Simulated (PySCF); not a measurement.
A GIAO shielding run with PySCF (density fitting, non-relativistic, gas phase) on `[SiH3]C[C@@H](O)C1=NC=CO1`, C5H9NO2Si:

```
$ OMP_NUM_THREADS=1 python probes_run.py task.json out

{"job": {"kind": "nmr", "xc": "PBE0", "basis": "pcSseg-1"}, "charge": 0, "multiplicity": 1}
O     -0.600499    -2.245588     0.957136
C     -0.751308    -0.917125     0.527594
C     -1.330590    -0.826101    -0.891044
Si    -1.538180     0.961446    -1.509638
C      0.554777    -0.197745     0.560408
N      1.711564    -0.717326     0.292217
C      2.597172     0.319155     0.382906
C      1.911594     1.444016     0.705744
O      0.603921     1.116765     0.821516
H      0.179023    -2.613622     0.521299
H     -1.438067    -0.442801     1.236885
H     -0.670102    -1.380241    -1.562001
H     -2.288452    -1.348208    -0.889662
H     -0.240991     1.512268    -1.907749
H     -2.414199     0.926196    -2.680793
H     -2.131588     1.781607    -0.454537
H      3.642670     0.172206     0.210638
H      2.194497     2.461417     0.875908
```

Hardware: 1 thread of an AMD EPYC 9B45, shared host. The job also computes population analyses, field gradients, ring-centre shieldings.

Question: How large is the calculation?

Answer: 76 electrons, 205 basis functions and 1080 auxiliary functions.

Question: How long does it take, and how much memory does it need?

Answer: 27 s of wall time, with 15 SCF cycles and 5 response iterations; peak memory 0.9 GiB. Times on a shared host scatter by some tens of per cent.
